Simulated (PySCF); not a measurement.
**Property card for `c1cc(sc1)-c1ccco1`**

Compound: C₈H₆OS.
Z-matrix (Å and degrees, PBE0-D3(BJ)/def2-SVP geometry), rows numbered from 1:
```
C 
C   1  1.3634
O   2  1.3485  1  110.42
C   3  1.3539  2  107.84  1     0.02
C   4  1.4423  3  116.86  2   179.85
C   5  1.3791  4  127.90  3    -0.17
C   6  1.4196  5  112.69  4  -179.89
C   7  1.3702  6  112.69  5     0.04
S   8  1.7180  7  111.74  6    -0.04
C   4  1.3728  3  109.57  2    -0.05
H   1  1.0877  2  126.63  3  -179.99
H   2  1.0867  1  133.45  3   179.96
H   6  1.0900  5  122.37  4     0.08
H   7  1.0908  6  124.05  5  -179.98
H   8  1.0890  7  128.39  6  -179.94
H  10  1.0879  1  127.58  2   179.99
```

Some functional groups and rings: aromatic ring with oxygen and aromatic ring with sulfur.

From PBE0-D3(BJ)/def2-SVP geometry optimisation, gas phase (PySCF):

* Point group: Cs
* Rotational constants A, B, C: 3.419, 0.766, 0.626 GHz

wB97X-D/def2-SVPD ground state, ΔSCF and vertical TDDFT (core frozen in the response) (PySCF):

- Dipole moment: 0.15 D
- HOMO energy: -7.59 eV
- LUMO energy: 0.42 eV
- HOMO–LUMO gap: 8.01 eV
- Lowest singlet excitation: 4.35 eV (285 nm, f = 0.457)
- Strongest line among the 10 lowest singlet transitions: S1 at 4.35 eV (285 nm, f = 0.457)
- Lowest triplet excitation (Tamm–Dancoff): 2.84 eV
- Static isotropic polarisability: 117.8 au
- Vertical ionisation energy: 7.63 eV
- Electronic spatial extent ⟨r²⟩ about the centre of nuclear charge: 1715 bohr²

**B3LYP/pcSseg-1 ground state and GIAO shieldings, non-relativistic (PySCF)**

* 13C chemical shifts (computed TMS as zero) by class: 155.2 (C4), 145.0 (C2), 143.8 (C5), 132.5 (C7), 131.0 (C8), 126.5 (C6), 117.8 (C1), 110.2 (C10) ppm
* 1H chemical shifts (computed TMS as zero) by class: 7.35 (H13), 7.22 (H12), 6.90 (H14), 6.82 (H15), 6.59 (H16), 6.45 (H11) ppm
* Isotropic shieldings of nuclei other than C and H, by class: 36 (O3), 270 (S9) ppm

Monoisotopic mass (most abundant isotopes): 150.0139 u.

The ΔSCF ionisation energy exceeds −ε(HOMO) by 0.04 eV with wB97X-D. S1 lies 3.66 eV below the HOMO–LUMO gap; its leading configuration is HOMO→LUMO, weight 0.97. The largest Löwdin shares of the HOMO are 0.15 on C2, 0.13 on C8, 0.13 on C4 and 0.12 on C10. The polarisability is 17.46 Å³ as a volume (1 au = 0.148185 Å³), or 1.51 au for each of the 78 electrons. The principal polarisabilities are 66.4, 114.2 and 172.9 au; their mean is the isotropic value. The 10 singlets span 4.35 to 6.78 eV, and their oscillator strengths add up to 0.61.

One conformer stands for the species.

Wall times with 16 atoms in the input: B3LYP/pcSseg-1 NMR shielding, 32 s; PBE0-D3(BJ)/def2-SVP geometry optimisation, 90 s; TDDFT wB97X-D/def2-SVPD, 2.2 min. They ran on one thread (processor not recorded). This isn't a like-for-like benchmark.
